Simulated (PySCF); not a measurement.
From one molecule to another.

First species: C6H17NSi.
Numbering: `[CH3:1][CH2:2][C@@:3]([CH3:4])([NH:5][CH3:6])[SiH2:7][CH3:8]` (hydrogens: H9, H10, H11 on C1; H12, H13 on C2; H14, H15, H16 on C4; H17 on N5; H18, H19, H20 on C6; H21, H22 on Si7; H23, H24, H25 on C8)

Geometry (GFN2-xTB, Å), atoms numbered from 1 in this order:
```xyz
25
C6H17NSi angstrom
C     -1.3162    1.6251    0.6907
C     -0.6056    0.3383    1.0879
C      0.0247   -0.3988   -0.1020
C      0.6958   -1.6790    0.4257
N     -0.9964   -0.6738   -1.1164
C     -2.0966   -1.5496   -0.7561
Si     1.3307    0.6936   -1.0051
C      2.5503    1.4807    0.2194
H     -1.8749    2.0279    1.5337
H     -2.0040    1.4298   -0.1267
H     -0.6013    2.3754    0.3619
H      0.1817    0.5599    1.8121
H     -1.3174   -0.3238    1.5892
H      1.0723   -2.2804   -0.4009
H      1.5322   -1.4286    1.0745
H     -0.0047   -2.2831    1.0018
H     -0.5385   -1.0558   -1.9374
H     -2.7614   -1.6256   -1.6166
H     -2.6592   -1.1117    0.0661
H     -1.7939   -2.5666   -0.4694
H      2.0867   -0.1852   -1.9155
H      0.6587    1.7153   -1.8107
H      3.2914    2.0672   -0.3138
H      2.0518    2.1431    0.9205
H      3.0828    0.7300    0.7964
```

Second species: CH₇Cl₃Si₄.
SMILES: `C[Si@H]1[Si@@H](Cl)[Si@@H](Cl)[Si@@H]1Cl`

Levels: PBE0/pcSseg-1 for dipole moment, HOMO energy, LUMO energy and HOMO–LUMO gap; GFN2-xTB for rotational constant A and rotational constant C. Geometries: GFN2-xTB. Each structure is a single optimised conformer of the isolated species, non-relativistic unless stated. Electronic properties by PySCF.

The conformers computed, where there is a choice (atom-mapped SMILES and torsion angles):
- `[CH3:1][CH2:2][C@@:3]([CH3:4])([NH:5][CH3:6])[SiH2:7][CH3:8]`: C1–C2–C3–C4 180°, C2–C3–N5–C6 -63°, C2–C3–Si7–C8 49°

Values for the first species:

* Dipole moment: 1.05 D
* HOMO energy: -6.21 eV
* LUMO energy: 1.04 eV
* HOMO–LUMO gap: 7.25 eV
* Rotational constant A: 2.170 GHz
* Rotational constant C: 1.030 GHz

Q: Estimate the same properties for the second species, and the change in each.

A: 
| property | first | second | second less first |
| --- | --- | --- | --- |
| dipole moment | 1.05 D | 1.60 D | +0.55 D |
| HOMO energy | -6.21 eV | -7.36 eV | -1.15 eV |
| LUMO energy | 1.04 eV | -2.54 eV | -3.58 eV |
| HOMO–LUMO gap | 7.25 eV | 4.82 eV | -2.43 eV |
| rotational constant A | 2.170 GHz | 0.745 GHz | -1.425 GHz |
| rotational constant C | 1.030 GHz | 0.360 GHz | -0.670 GHz |

On the first: The dipole equals about 3.5 × 10⁻³⁰ C·m (1 D = 3.33564 × 10⁻³⁰ C·m).

On the second: The dipole equals about 5.3 × 10⁻³⁰ C·m (1 D = 3.33564 × 10⁻³⁰ C·m). A dipole of 1.60 D is allowed in C1, and pure rotational transitions are dipole-allowed.

Time and hardware: of two timed runs behind this (PBE0/pcSseg-1 NMR shielding; inputs of 15 to 25 atoms), the shorter took 55 s of wall time and the longer 97 s, on one thread of Arm Neoverse N1 or Arm Neoverse V1. The hosts were shared with other jobs.
